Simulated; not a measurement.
Sn(NCO)H3 (CH₃NOSn) was relaxed with r2SCAN-D4 (def2-SVP) in these states: charge +1 doublet, neutral singlet. The geometries follow in no particular order.

In the def2 sets Sn takes a core potential; there is no spin–orbit coupling.

A:

```csv
atom,x (Å),y (Å),z (Å)
Sn1,0.093,0.488,1.254
N2,-0.089,-0.202,-0.793
C3,-0.166,-0.667,-1.922
O4,-0.240,-1.104,-3.000
H5,-1.522,0.861,1.593
H6,1.290,1.669,1.071
H7,0.634,-1.046,1.798
```

B:

Cartesian coordinates in Å:
```
Sn 0.441 1.076 0.005
N -0.009 -0.906 -0.032
C -0.720 -1.877 -0.012
O -1.368 -2.861 0.001
H -0.461 1.801 -1.251
H 2.121 1.127 -0.265
H -0.004 1.640 1.554
```

Question: Judge from the bond lengths which geometry belongs to which state (an estimate).

Answer: A is the charge +1 doublet (Sn1–N2 2.168 Å, N2–C3 1.223 Å, Sn1–H5 1.692 Å); B is the neutral singlet (Sn1–N2 2.032 Å, N2–C3 1.204 Å, Sn1–H5 1.707 Å).

Time and hardware: of two timed runs behind this (r2SCAN-D4/def2-SVP relaxation; inputs of 7 atoms), the shorter needed 32 s of wall time and the longer 2 min, on 2 threads of AMD EPYC 7R13. The hosts were shared, so the times are rough. The program was a development build.
